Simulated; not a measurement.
Reactions of `[Br][Sn][Br]`.

Program: an electronic-structure code. Geometries: PBE0-D4/def2-TZVP. ΔE: electronic, gas phase. CCSD(T)/CBS is the MP2 limit (def2-TZVPP, def2-QZVPP) plus CCSD(T) − MP2 in def2-TZVPP, frozen cores. Double bonds are as drawn, so ΔE can hold a change between cis and trans. DFT in def2-TZVPP. def2 core potentials past Kr. For Br, Ga, Mg, Sn outer-core shells are correlated without core-valence functions, which leaves a few kJ/mol of doubt a bond. Scalar relativity is left out up to krypton. One conformer a species, not always the lowest. Close contacts that the SMILES don't draw, and that count in the energies: Br···Al 2.67 Å in `[CH3][AlH][SiH2]Br`.

| reaction | B2PLYP (eV) | PBE0-D4 (eV) | HF/CBS(def2) (eV) | ωB97X-V (eV) | CCSD(T)/CBS(def2) (eV) |
| --- | --- | --- | --- | --- | --- |
| `[Br][Sn][Br]` + `C[CH2][Ga]([OH])[OH]` → `C[CH2][Sn][Br]` + `[OH][Ga]([OH])[Br]` | 0.50 | 0.50 | 0.39 | 0.45 | 0.50 |
| `[Br][Sn][Br]` + `[CH3][ZnH]` → `[CH3][Sn][Br]` + `[ZnH][Br]` | 0.03 | 0.03 | -0.29 | -0.04 | -0.04 |
| `[Br][Sn][Br]` + `CO[SiH](O)O[SiH3]` → `[OH][Sn][Br]` + `CO[SiH](Br)O[SiH3]` | 0.99 | 0.99 | 1.21 | 0.93 | 0.94 |
| `[Br][Sn][Br]` + `COBCl` → `C[O][Sn][Br]` + `ClBBr` | 1.45 | 1.49 | 1.73 | 1.43 | 1.39 |
| `[Br][Sn][Br]` + `C[O][Mg][Br]` → `C[O][Sn][Br]` + `[Br][Mg][Br]` | -0.18 | -0.18 | -0.15 | -0.24 | -0.19 |
| `[Br][Sn][Br]` + `C[CH2][Sn][F]` → `C[CH2][Sn][Br]` + `[F][Sn][Br]` | -0.08 | -0.08 | -0.08 | -0.09 | -0.10 |
| `[Br][Sn][Br]` + `OC/C=C/Cl` → `[Cl][Sn][Br]` + `OC/C=C/Br` | 0.09 | 0.13 | 0.12 | 0.09 | 0.10 |
| `[Br][Sn][Br]` + `[CH3][AlH][SiH2]Cl` → `[Cl][Sn][Br]` + `[CH3][AlH][SiH2]Br` | 0.11 | 0.04 | 0.29 | 0.08 | 0.07 |
| `[Br][Sn][Br]` + `C=C(N)CF` → `[F][Sn][Br]` + `C=C(N)CBr` | 0.10 | 0.17 | 0.33 | 0.10 | 0.06 |
| `[Br][Sn][Br]` + `[CH3][Mg][NH2]` → `[NH2][Sn][Br]` + `[CH3][Mg][Br]` | -0.62 | -0.61 | -0.75 | -0.68 | -0.61 |

Largest T1 diagnostic: 0.015, for `C[O][Sn][Br]`.

Wall times of runs on species here (3 to 14 atoms): PBE0-D4/def2-TZVPP single point (27 runs), 0.9 to 9.6 s each on 2 to 4 threads, plus one NVIDIA H100 GPU for 2 of the runs; PBE0-D4/def2-TZVP vibrational analysis (20 runs), 9.5 s to 5.8 min each on 2 to 4 threads. They ran on various AMD EPYC, Arm Neoverse and Intel Xeon processors (where recorded). Some hosts and some GPUs were shared, so the times are rough. The program was a development build.
